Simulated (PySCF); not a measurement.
**A survey of $^{31}$P NMR shifts**

[PySCF: PBE0/pcSseg-1 with gauge-including orbitals; geometry: GFN2-xTB; relativity neglected; no solvent model; single conformer; one averaged value for each set of equivalent atoms]

Shieldings were converted by a linear fit to measured shifts: $^{31}$P: δ = 270.09 − 0.828σ (rms 18.1 ppm, 64 shifts vs H3PO4, solution or neat liquid). A few per cent of atoms miss by over 2 rms, more outside the fitted compound classes.

(1) Give the $^{31}$P shifts of `CP(C)(=O)P`, `Cc1ccc(P(=O)(O)O)cc1`, `Cc1ccccc1P(=O)(O)O`, `C=C(C)[P@@](=O)(O)c1ccoc1`, `CCPCC`.

(2) Order these by $^{31}$P shift, lowest first.
A. CC1=CCC[P@@H]1=S
B. CCP(C)C
C. CC(C)(C)P
D. COC(=O)c1oc(C)c(C)p1

## Answers

(1) 
```
                            compound                         environment  δ (ppm)
[CH3:1][P:2]([CH3:3])(=[O:4])[PH2:5]  P2: phosphorus bonded to 2 C, O, P     18.9
[CH3:1][P:2]([CH3:3])(=[O:4])[PH2:5]     P5: phosphorus bonded to P, 2 H   -165.2
                Cc1ccc(P(=O)(O)O)cc1         phosphorus bonded to C, 3 O     23.2
                  Cc1ccccc1P(=O)(O)O         phosphorus bonded to C, 3 O     26.9
           C=C(C)[P@@](=O)(O)c1ccoc1       phosphorus bonded to 2 C, 2 O     18.5
                               CCPCC         phosphorus bonded to 2 C, H    -61.5
```

(2) C (-83.0 ppm, phosphorus bonded to C, 2 H), B (-49.8 ppm, phosphorus bonded to 3 C), A (19.2 ppm, phosphorus bonded to 2 C, S, H, in a 5-membered ring), D (178.4 ppm, phosphorus bonded to 2 C, in a 5-membered ring).

Time and hardware: 9 timed runs behind this (PBE0/pcSseg-1 NMR shielding; inputs of 13 to 20 atoms) needed 11 s to 3 min of wall time each (median 45 s), on one thread of various AMD EPYC, Arm Neoverse and Intel Xeon processors (where recorded). Some hosts were shared with other jobs.
